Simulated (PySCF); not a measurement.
C3H8O2SSi.
Numbering: `[OH:1][SiH:2]([OH:3])[S:4][CH:5]1[CH2:6][CH2:7]1`

Structure used (GFN2-xTB), in Å, numbered top down from 1:
```xyz
15
C3H8O2SSi angstrom
O      3.2765    0.2831   -0.9072
Si     1.9233    0.3905   -0.0222
O      1.7032    1.9353    0.3909
S      0.2957   -0.3407   -1.2227
C     -1.0489    0.0786   -0.1034
C     -1.5320   -0.9453    0.8741
C     -2.3780   -0.5717   -0.3053
H      3.4464   -0.4838   -1.4463
H      1.9647   -0.3090    1.2446
H      1.9717    2.6445   -0.1891
H     -1.0111    1.1152    0.1996
H     -1.0575   -1.9147    0.8634
H     -1.8272   -0.6111    1.8574
H     -2.4660   -1.2861   -1.1089
H     -3.2652    0.0230   -0.1469
```

NICS = −σ at a ghost point: NICS(0) at the centroid of the ring atoms, NICS(1) 1 Å to either side along the normal of their mean plane, zz for the tensor component along that normal. Level: GIAO PBE0/pcSseg-1 (PySCF, non-relativistic, gas phase) on the GFN2-xTB geometry, one conformer.

Ring bond lengths (Å), with Mayer bond orders in brackets: C5–C6 1.496 (0.91), C6–C7 1.499 (0.98), C7–C5 1.493 (0.95).

**Question.** What do the NICS probes read (ppm)?

**Answer.** 
```json
{"ring": "C5–C6–C7", "type": "3-membered carbocycle; formal bonds all single", "NICS(0)": "-43.9", "NICS(1), two faces": "-8.2 / -9.0", "NICS(1)zz, two faces": "-20.1 / -24.0", "rms pucker (Å)": "0.00", "centre to ring atoms, mean (Å)": "0.86"}
```

**Question.** What can be read from them?

**Answer.** 
- C5–C6–C7: mean NICS(1)zz -22.1 ppm, shielded. C5, C6, C7 have four or more neighbours, and the NICS criterion for π rings isn't applied. The two faces differ by 3.9 ppm, so no symmetry operation interchanges them. NICS(0) lies 35 ppm below the mean NICS(1).

**Question.** What is the mean of the two in-plane components of NICS at the second NICS(1) probe listed for ring C5–C6–C7, 1 Å off the ring?

**Answer.** The isotropic value is a third of the trace: (3 × -9.0 − (-24.0))/2 = -1.5 ppm.

**Question.** Give the inner angles of the rings and the Hirshfeld charges of the ring atoms.

**Answer.** 
- C5–C6–C7: C5 60.2° (-0.048 e), C6 59.8° (-0.093 e), C7 60.0° (-0.088 e); sum 180.0° against 180° for a flat convex ring.

**Question.** What are the shieldings of the ring atoms and their hydrogens in the same run (means over atoms taken as equivalent)?

**Answer.** 
```
   atoms                 environment  σ isotropic (ppm)
      C5  sp3 carbon bound to sulfur              174.7
 C6 (×2)  three-membered-ring carbon              176.7
     H11            methine hydrogen              29.83
H12 (×2)          methylene hydrogen              31.30
H13 (×2)          methylene hydrogen              30.88
```

On Arm Neoverse V1, one thread, no GPU, shared host, this took 29 s (with the writing of density and orbital grids) and 0.73 GiB of memory at its peak. This is the whole shielding run at PBE0/pcSseg-1, SCF included.
